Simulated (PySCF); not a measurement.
# Ionisation energy of Rn⁷⁴⁺ by level of theory

Rn⁷⁴⁺ [Ne] 3s2 (1S) → Rn⁷⁵⁺ [Ne] 3s1 (2S), as a difference of total energies. Calculation: PySCF 2.14, in an uncontracted even-tempered set (17 s from 25 bohr⁻², ratio 2.5; 12 p from 33 bohr⁻², ratio 2.5; 4 d from 120 bohr⁻², ratio 2.7; 4 f from 180 bohr⁻², ratio 2.7); scalar relativity by spin-free X2C-1e. Correlated levels: outer shells: 1s2 frozen; virtual orbitals above 40 to 60 times the deepest correlated orbital energy dropped. The calculations carry no spin-orbit coupling.

| method | ionisation energy (eV) |
| --- | --- |
| UHF | 10133.5 |
| LDA | 10139.0 |
| PBE | 10145.4 |
| PBE0 | 10142.7 |
| r2SCAN | 10132.9 |
| TPSS | 10141.3 |
| r2SCAN0 | 10133.4 |
| MP2 (outer shells) | 10136.6 |
| SCS-MP2 (outer shells) | 10137.0 |

Question: How much does correlation contribute at MP2 (outer shells)?

Answer: 10136.6 − (10133.5) = 3.1 eV, measured against UHF.

Breit and QED terms and the two-electron picture change are absent.

For comparison: 10120 ± 90 eV (theoretical estimate listed by NIST; NIST Atomic Spectra Database, ionization energies).
